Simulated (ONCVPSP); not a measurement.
Pseudopotential generation for bismuth: ONCV, PBEsol, fully relativistic.

Input for ONCVPSP 4.0.1:

```
# ATOM AND REFERENCE CONFIGURATION
# atsym  z   nc   nv     iexc    psfile
  Bi 83.00   13    2  -116133      upf
#
#   n    l    f
    1    0    2.00
    2    0    2.00
    2    1    6.00
    3    0    2.00
    3    1    6.00
    3    2   10.00
    4    0    2.00
    4    1    6.00
    4    2   10.00
    4    3   14.00
    5    0    2.00
    5    1    6.00
    5    2   10.00
    6    0    1.75
    6    1    3.25
#
# PSEUDOPOTENTIAL AND OPTIMIZATION
# lmax
    1
#
#   l,   rc,      ep,       ncon, nbas, qcut
    0    1.45    0.00    4    8    3.80
    1    2.35    0.00    3    7    2.80
#
# LOCAL POTENTIAL
# lloc, lpopt,  rc(5),   dvloc0
    0    5    1.45    0.00
#
# VANDERBILT-KLEINMAN-BYLANDER PROJECTORs
# l, nproj, debl
    0    0    1.70
    1    1    1.60
#
# MODEL CORE CHARGE
# icmod, fcfact, rcfact
    1    0.35    0.00
#
# LOG DERIVATIVE ANALYSIS
# epsh1, epsh2, depsh
   -2.00    5.00    0.02
#
# OUTPUT GRID
# rlmax, drl
    6.00    0.01
#
# TEST CONFIGURATIONS
# ncnf
    4
# nvcnf
#   n    l    f
    2
    6    0    2.00
    6    1    3.00
#
    2
    6    0    2.00
    6    1    2.00
#
    2
    6    0    2.00
    6    1    1.00
#
    2
    6    0    1.00
    6    1    0.00
#
```

Command:

```bash
oncvpspr.x < Bi.dat > Bi.out
```

Resulting log (shortened: citation, most of the input echo, consistency checks and plot data are left out):

```
ONCVPSP  (Optimized Norm-Conservinng Vanderbilt PSeudopotential)
relativistic version 4.0.1

#   n    l    f        energy (Ha)
    1    0    2.00    -3.3255232D+03
    2    0    2.00    -5.9697823D+02
    2    1    6.00    -4.8831016D+02    -5.7353022D+02
    3    0    2.00    -1.4408357D+02
    3    1    6.00    -1.1442185D+02    -1.3350145D+02
    3    2   10.00    -9.3058236D+01    -9.7103292D+01
    4    0    2.00    -3.3064006D+01
    4    1    6.00    -2.3761115D+01    -2.8466708D+01
    4    2   10.00    -1.5412817D+01    -1.6290885D+01
    4    3   14.00    -5.5132537D+00    -5.7150418D+00
    5    0    2.00    -5.7938804D+00
    5    1    6.00    -3.2899062D+00    -4.1991334D+00
    5    2   10.00    -9.5997657D-01    -1.0705511D+00
    6    0    1.75    -5.4072415D-01
    6    1    3.25    -1.5612728D-01    -2.2894766D-01

Reference configufation results
  iterations    22
  all-electron total energy (Ha)   -2.15756342D+04

Begin loop to  construct optimized pseudo wave functions
and semi-local pseudopoentials for all angular momenta

Calculating optimized projector #   1

 for l=   0

    Fraction of norm inside rc  0.137307
    Optimizing pswf for qcut=   3.80 a_B^-1,  ecut=   7.22 Ha

optimize: ERROR ps0norm > uunorm, code will stop
```

The run stopped because the continuity conditions at rc already need more norm inside rc than the all-electron wave has, so norm conservation cannot be met.

The run took about 0.45 s on one core of a shared server CPU.
